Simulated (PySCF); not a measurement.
Ge(H)(Br)(NH2)2 (BrGeH₅N₂), SMILES [NH2][GeH]([NH2])[Br]. Atoms are numbered in the order given.

```xyz
9

Ge     0.2140    -0.4996     0.6424
N     -1.0835    -1.7488     0.8992
N      1.5508    -1.3738    -0.2475
Br    -0.3316     1.2611    -0.8055
H      0.4952     0.1629     2.0030
H     -1.3732    -2.2286     0.0462
H     -1.9101    -1.4291     1.4040
H      2.2140    -0.7498    -0.7071
H      2.0627    -2.0469     0.3249
```
Charge 0, spin multiplicity 1.

Geometry: TPSSh-D3(BJ)/def2-SVP. This is a generated structure with no PubChem entry under its InChIKey; it may be hypothetical. The values are those of a single conformer.

These are M06-2X/def2-TZVP run with PySCF values and carry that method's errors.

Atomic charges (e):

```csv
atom,Mulliken,meta-Löwdin,IAO
Ge1,0.70,0.98,1.09
N2,-0.70,-0.72,-0.84
N3,-0.70,-0.73,-0.84
Br4,-0.36,-0.35,[?]
H5,0.02,-0.11,[?]
H6,0.26,0.24,[?]
H7,0.26,0.23,[?]
H8,0.26,0.24,[?]
H9,0.26,0.23,[?]
```

Question: What belongs in the gaps? (Estimate from the structure and the level; the computed values follow.)

Answer: 
- Br4, IAO: -0.34
- H5, IAO: -0.14
- H6, IAO: 0.27
- H7, IAO: 0.27
- H8, IAO: 0.27
- H9, IAO: 0.27
